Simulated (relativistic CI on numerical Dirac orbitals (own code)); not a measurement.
# Radial parameters of Rn LXVI

Calculated at this level of theory: Dirac-Coulomb-Breit CI, KLI orbitals optimised for each configuration, model QED (radiative potential, 1s self-energy scaled to tabulated hydrogen-like ionisation energies), unscaled Slater integrals (own radial code, finite nucleus).

Slater integrals F^k, G^k are unscaled and averaged over j, outside the closed core [Ne]; ζ comes from projecting the Hamiltonian with its Breit term on Σ l·s of the shell.

- 3s²3p⁶3d³: F^2(3d,3d) = 736440, F^4(3d,3d) = 476270, ζ(3d) = 486870 cm⁻¹; <r>(3d) = 0.1391, <r^2>(3d) = 0.02237 (bohr units).
- 3s²3p⁵3d⁴: ζ(3p) = 3.7578e+06, F^2(3d,3d) = 735660, F^4(3d,3d) = 475750, F^2(3p,3d) = 633930, G^1(3p,3d) = 667460, G^3(3p,3d) = 447190, ζ(3d) = 483810 cm⁻¹; <r>(3p) = 0.1547, <r^2>(3p) = 0.02785, <r>(3d) = 0.1392, <r^2>(3d) = 0.02241 (bohr units).
- 3s3p⁶3d⁴: F^2(3d,3d) = 735440, F^4(3d,3d) = 475590, G^2(3s,3d) = 527880, ζ(3d) = 485650 cm⁻¹; <r>(3s) = 0.1549, <r^2>(3s) = 0.02754, <r>(3d) = 0.1392, <r^2>(3d) = 0.02242 (bohr units).

Task: Give the Racah parameters of the d shell in 3s²3p⁶3d³.

Result: B = F²/49 − 5F⁴/441 = 9629 cm⁻¹ and C = 35F⁴/441 = 37799 cm⁻¹.

Averages of the first 10 configurations, taken without configuration mixing, which lowers the lowest level and can move excited configurations by several eV; other configurations of the list can lie among them:

```json
{"Configuration": "3s²3p⁶3d³", "Parity": "even", "States": "120", "Average energy above the lowest level (eV)": "277.0"}
{"Configuration": "3s²3p⁵3d⁴", "Parity": "odd", "States": "1260", "Average energy above the lowest level (eV)": "967.7"}
{"Configuration": "3s3p⁶3d⁴", "Parity": "even", "States": "420", "Average energy above the lowest level (eV)": "1722.4"}
{"Configuration": "3s²3p⁶3d²4s", "Parity": "even", "States": "90", "Average energy above the lowest level (eV)": "3085.4"}
{"Configuration": "3s²3p⁶3d²4p", "Parity": "odd", "States": "270", "Average energy above the lowest level (eV)": "3375.5"}
{"Configuration": "3s²3p⁶3d²4d", "Parity": "even", "States": "450", "Average energy above the lowest level (eV)": "3652.4"}
{"Configuration": "3s²3p⁵3d³4s", "Parity": "odd", "States": "1440", "Average energy above the lowest level (eV)": "3763.8"}
{"Configuration": "3s²3p⁶3d²4f", "Parity": "odd", "States": "630", "Average energy above the lowest level (eV)": "3830.0"}
{"Configuration": "3s²3p⁵3d³4p", "Parity": "even", "States": "4320", "Average energy above the lowest level (eV)": "4054.3"}
{"Configuration": "3s3p⁶3d³4s", "Parity": "even", "States": "480", "Average energy above the lowest level (eV)": "4522.3"}
```

Timing: the run behind this took 0.97 s on one thread of Intel Xeon 6975P-C (Granite Rapids). The host was shared with other jobs, which can slow a run.
